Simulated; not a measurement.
Ionisation ladder of gold, from Au XLII to Au XLVI. Each ion is in the ground configuration listed by NIST, and IE = E(next ion) - E(this ion). Method: scalar-relativistic Kohn-Sham, PBE, spin-polarised, spherical densities, point nucleus; open shells are filled with parallel spins first (spin-orbit coupling, left out, can overturn this in heavy ions); computed with a radial shooting solver on a logarithmic mesh with Libxc functionals.

species       configuration  E (hartree)  IE, Delta-SCF (eV)  -e(HOMO) (eV)     HOMO  <r> HOMO (bohr)  IE, NIST (eV)    kind  error (eV)
Au XLII            [Kr] 4d2  -17945.1975              1955.1         1926.5    4d up            0.380           1967  theory       -11.9
Au XLIII           [Kr] 4d1  -17873.3506              2014.3         1985.6    4d up            0.378           2026  theory       -11.7
Au XLIV                [Kr]  -17799.3269              2302.3         2274.4       4p            0.378           2261  theory       +41.3
Au XLV    [Ar] 3d10 4s2 4p5  -17714.7185              2360.7         2333.0  4p down            0.376           2320  theory       +40.7
Au XLVI   [Ar] 3d10 4s2 4p4  -17627.9654              2418.4         2391.1  4p down            0.374           2383  theory       +35.4

Reference values: NIST Atomic Spectra Database (exp. = measured, semi-emp. = semi-empirical, theory = theoretical value adopted there). The ionisation energy per charge of the ion left behind rises most, in proportion, at Au XLIV ([Kr]), from 46.844 to 52.325 eV. Open shells are spherical and high-spin; term and fine-structure splittings are not resolved. Spin-orbit splitting is averaged out at the scalar-relativistic level.

Timing: 6 timed runs behind this needed 0.23 to 4.8 s of wall time each (median 0.24 s), on one thread (processor not recorded).
